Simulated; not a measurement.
At-, 86 electrons, occupied as [Rn]. Method: scalar-relativistic Kohn-Sham, LDA (Slater exchange, Perdew-Wang correlation), spin-unpolarised, spherical densities, finite nucleus; Fermi nuclear charge, rms radius 5.5391 fm; Watson sphere of charge +1 and radius 3.82 bohr; computed with a radial shooting solver on a logarithmic mesh with Libxc functionals.

Unscreened Slater integrals over Kohn-Sham orbitals (hartree).

| integral | value |
|---|---|
| F0(6p,6p) | 0.32836 |
| F2(6p,6p) | 0.17304 |
| F0(6p,6s) | 0.37514 |
| G1(6p,6s) | 0.21813 |
| F0(6p,5d) | 0.41483 |
| F2(6p,5d) | 0.11936 |
| G1(6p,5d) | 0.040172 |
| G3(6p,5d) | 0.034922 |
| F0(6p,5p) | 0.42352 |
| F2(6p,5p) | 0.092547 |
| G0(6p,5p) | 0.014670 |
| G2(6p,5p) | 0.019831 |
| F0(6s,6s) | 0.45593 |
| F0(6s,5d) | 0.54440 |
| G2(6s,5d) | 0.10359 |
| F0(6s,5p) | 0.56386 |
| G1(6s,5p) | 0.043359 |
| F0(5d,5d) | 0.80149 |
| F2(5d,5d) | 0.42127 |
| F4(5d,5d) | 0.28325 |
| F0(5d,5p) | 0.88406 |
| F2(5d,5p) | 0.45258 |
| G1(5d,5p) | 0.55670 |
| G3(5d,5p) | 0.34809 |
| F0(5p,5p) | 1.0040 |
| F2(5p,5p) | 0.54155 |

Time and hardware: the calculation behind this took 0.36 s (wall time) on one thread (processor not recorded).
